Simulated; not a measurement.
The numbers below are computed, except where a source is named.
All-electron atom: At IV in [Hg] 6p1 7p1 (not the ground configuration).

Code: a radial shooting solver on a logarithmic mesh with Libxc functionals. Model: Dirac Kohn-Sham, OLYP, spin-unpolarised, spherical densities, finite nucleus; open shells fill j = l - 1/2 first; Fermi nuclear charge, rms radius 5.5391 fm.

Energy parts (hartree):
total: -22924.6022
kinetic: 27025.6612
electron-nucleus: -58188.4164
Hartree: 8660.6149
exchange-correlation: -422.4619

Orbitals (lengths in bohr, moments of r in powers of bohr):
orbital,occ.,eigenvalue (hartree),<r^2>,small-component weight
1s1/2,2,-3516.862,0.0003255,1.06e-01
2s1/2,2,-638.3909,0.004856,2.46e-02
2p1/2,2,-614.3347,0.003395,2.48e-02
2p3/2,4,-518.8206,0.004570,2.15e-02
3s1/2,2,-156.7751,0.03141,8.34e-03
3p1/2,2,-145.8033,0.02843,8.30e-03
3p3/2,4,-124.2643,0.03469,7.36e-03
3d3/2,4,-106.2966,0.02630,7.25e-03
3d5/2,6,-101.7608,0.02799,7.01e-03
4s1/2,2,-37.91615,0.1489,2.92e-03
4p1/2,2,-33.08796,0.1501,2.83e-03
4p3/2,4,-27.70148,0.1801,2.46e-03
4d3/2,4,-19.84725,0.1844,2.26e-03
4d5/2,6,-18.84105,0.1944,2.17e-03
4f5/2,6,-8.59248,0.2036,1.82e-03
4f7/2,8,-8.35252,0.2093,1.78e-03
5s1/2,2,-8.12125,0.6962,8.38e-04
5p1/2,2,-6.39122,0.7813,7.50e-04
5p3/2,4,-5.28947,0.9482,6.33e-04
5d3/2,4,-2.81532,1.352,4.51e-04
5d5/2,6,-2.66777,1.438,4.26e-04
6s1/2,2,-1.86002,3.670,1.82e-04
6p1/2,1,-1.40970,4.709,1.43e-04
6p3/2,0,-1.24045,5.724,1.19e-04
6d3/2,0,-0.71724,11.19,6.32e-05
6d5/2,0,-0.70110,11.75,6.05e-05
7s1/2,0,-0.71327,16.98,4.64e-05
7p1/2,1,-0.58790,21.65,3.87e-05
7p3/2,0,-0.54682,24.59,3.61e-05

The highest occupied level is 7p1/2 at -15.998 eV. The configuration is held as typed, so some empty levels lie below it. The density falls to 0.001 e/bohr^3 at r = 4.87 bohr.

Time and hardware: the calculation behind this needed 0.26 s (wall time) on one thread (processor not recorded).
